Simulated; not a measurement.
A set of 12 reactions (silylene extrusion), with CCSD(T)/CBS values in kJ/mol:

| reaction | ΔE |
| --- | --- |
| `O[SiH3]` → H₂ + `O[SiH]` | 201.3 |
| `O=C=N[SiH](F)Cl` → `F[Si]Cl` + `N=C=O` | 249.1 |
| `C[SiH](S)CO` → `OCS` + `C[SiH]` | 334.6 |
| `NC[SiH](O)Br` → CH₃NH₂ + `O[Si]Br` | 131.0 |
| `O[Si](O)(F)[SiH2]F` → `O[SiH](O)F` + `F[SiH]` | 180.1 |
| `N[Si](N)([SiH3])Cl` → `N[Si]N` + `[SiH3]Cl` | 141.7 |
| `[AlH2][SiH2]O[SiH3]` → `[AlH3]` + `[SiH]O[SiH3]` | 185.8 |
| `C=C[SiH2]S` → `C=CS` + `[SiH2]` | 338.8 |
| `C=C[Si](C)(O)F` → `C=CF` + `C[Si]O` | 429.9 |
| `BS[SiH2][SiH2]C` → `BS[SiH2]C` + `[SiH2]` | 233.9 |
| `F[SiH](F)[S][GeH3]` → `F[Si]F` + `[SH][GeH3]` | 216.9 |
| `FC([SiH3])[SiH2]Cl` → `FC([SiH3])Cl` + `[SiH2]` | 374.7 |

Isolated molecules relaxed with PBE0-D4/def2-TZVP; ΔE leaves out vibrations. CBS: MP2 limit from def2 TZ/QZ plus the TZ coupled-cluster correction, frozen cores. This one scheme is used for every species. Functionals use def2-TZVPP. B3LYP here is the variant with VWN-RPA as its local correlation; programs differ in this. For Br, Ge outer-core shells are correlated without core-valence functions, which leaves a few kJ/mol of doubt a bond. Scalar relativity is left out up to krypton. One conformer a species, not always the lowest.

Give the mean, mean absolute and largest difference (level minus CCSD(T)/CBS, kJ/mol) for: PBE-D4, r2SCAN-D4, ωB97M-V, r2SCAN, PBE0, B3LYP, HF/def2-TZVPP, MP2/def2-TZVPP, SCS-MP2/def2-TZVPP, HF/def2-QZVPP, MP2/def2-QZVPP, SCS-MP2/def2-QZVPP, HF/CBS(def2), CCSD/CBS(def2). (Best estimate.)

The calculation gave: 
```tsv
level	mean	mean absolute	largest
PBE-D4	-4.7	11.7	-33.7
r2SCAN-D4	15.2	15.2	23.5
ωB97M-V	-9.7	9.7	-15.8
r2SCAN	12.6	12.7	20.4
PBE0	1.0	6.9	-19.8
B3LYP	-23.5	23.5	-37.2
HF/def2-TZVPP	-12.0	17.2	-31.5
MP2/def2-TZVPP	10.0	10.0	15.3
SCS-MP2/def2-TZVPP	-1.3	3.6	-8.8
HF/def2-QZVPP	-12.0	17.3	-31.5
MP2/def2-QZVPP	13.7	13.7	20.4
SCS-MP2/def2-QZVPP	2.9	4.6	10.1
HF/CBS(def2)	-12.0	17.3	-31.5
CCSD/CBS(def2)	-1.9	2.9	-6.3
```

The largest T1 diagnostic in the set is 0.018, for `N=C=O` (customary mark 0.02).

CCSD(T)/CBS is a level of theory with its own doubt, and the functionals carry their triple-zeta basis error, so these figures describe this set and don't rank the functionals.

Wall times of runs on species here (2 to 14 atoms): PBE-D4/def2-TZVPP single point (34 runs), 0.1 to 8.5 s each on 2 to 4 threads, plus one NVIDIA H100 GPU for one of the runs; B97M-V/def2-TZVPP single point (27 runs), 0.15 to 22 s each on 2 to 4 threads; CCSD(T)/def2-TZVPP single point (34 runs), 0.1 s to 6.1 min each on 2 to 4 threads, plus one NVIDIA H100 GPU for 3 of the runs; PBE0-D4/def2-TZVP vibrational analysis (27 runs), 0.15 s to 4.1 min each on 2 to 4 threads. They ran on various AMD EPYC, Arm Neoverse and Intel Xeon processors (where recorded). Some hosts and some GPUs were shared, so the times are rough. The program was a development build.
